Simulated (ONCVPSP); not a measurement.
**Building the ONCV potential for Ce (Z = 58) (PBEsol, fully relativistic).**

ONCVPSP 4.0.1 was run on this input:

```
# ATOM AND REFERENCE CONFIGURATION
# atsym  z   nc   nv     iexc    psfile
  Ce 58.00   10    3  -116133      upf
#
#   n    l    f
    1    0    2.00
    2    0    2.00
    2    1    6.00
    3    0    2.00
    3    1    6.00
    3    2   10.00
    4    0    2.00
    4    1    6.00
    4    2   10.00
    5    0    2.00
    4    3    2.00
    5    1    6.00
    6    0    2.00
#
# PSEUDOPOTENTIAL AND OPTIMIZATION
# lmax
    3
#
#   l,   rc,      ep,       ncon, nbas, qcut
    0    3.15    0.00    4    8    1.70
    1    2.95    0.00    4    9    5.30
    2    3.00    0.24    4    8    3.60
    3    1.65    0.00    4    8   10.10
#
# LOCAL POTENTIAL
# lloc, lpopt,  rc(5),   dvloc0
    4    5    1.40    6.00
#
# VANDERBILT-KLEINMAN-BYLANDER PROJECTORs
# l, nproj, debl
    0    3    2.20
    1    2    0.80
    2    2    3.90
    3    2    3.70
#
# MODEL CORE CHARGE
# icmod, fcfact, rcfact
    0    0.00    0.00
#
# LOG DERIVATIVE ANALYSIS
# epsh1, epsh2, depsh
   -2.00    5.00    0.02
#
# OUTPUT GRID
# rlmax, drl
    6.00    0.01
#
# TEST CONFIGURATIONS
# ncnf
    4
# nvcnf
#   n    l    f
    4
    4    3    1.00
    5    1    6.00
    6    0    2.00
    5    2    1.00
#
    4
    4    3    1.00
    5    1    6.00
    6    0    1.00
    5    2    1.00
#
    4
    4    3    1.00
    5    1    6.00
    6    0    0.00
    5    2    1.00
#
    4
    4    3    1.00
    5    1    6.00
    6    0    0.00
    5    2    2.00
#
```

Command:

```bash
oncvpspr.x < Ce.dat > Ce.out
```

The program printed (shortened: citation, most of the input echo, consistency checks and plot data are left out):

```
ONCVPSP  (Optimized Norm-Conservinng Vanderbilt PSeudopotential)
relativistic version 4.0.1

#   n    l    f        energy (Ha)
    1    0    2.00    -1.4777593D+03
    2    0    2.00    -2.3632230D+02
    2    1    6.00    -2.0672989D+02    -2.2313259D+02
    3    0    2.00    -5.0661326D+01
    3    1    6.00    -4.1851711D+01    -4.5075296D+01
    3    2   10.00    -3.1387914D+01    -3.2080672D+01
    4    0    2.00    -1.0047863D+01
    4    1    6.00    -7.2871945D+00    -7.9768056D+00
    4    2   10.00    -3.7712911D+00    -3.8912275D+00
    5    0    2.00    -1.3783742D+00
    4    3    2.00    -1.9705230D-02    -2.9982149D-02
    5    1    6.00    -7.3568902D-01    -8.3009212D-01
    6    0    2.00    -1.2641024D-01

Reference configufation results
  iterations    33
  all-electron total energy (Ha)   -8.86183263D+03

Begin loop to  construct optimized pseudo wave functions
and semi-local pseudopoentials for all angular momenta

   Wellstate for l =  0  n =  9 kap= -1
     eigenvalue =   2.0736
     asymptotic potential =   2.5736
     half-point radius =  6.2429

   Wellstate for l =  0  n = 10 kap= -1
     eigenvalue =   4.2736
     asymptotic potential =   4.7736
     half-point radius =  5.3770

Calculating optimized projector #   1

 for l=   0

    Fraction of norm inside rc  0.174629
    Optimizing pswf for qcut=   1.69 a_B^-1,  ecut=   1.43 Ha

optimize: ERROR ps0norm > uunorm, code will stop
```

The run stopped because the continuity conditions at rc already need more norm inside rc than the all-electron wave has, so norm conservation cannot be met.

The run took about 0.6 s on one core of a shared server CPU.
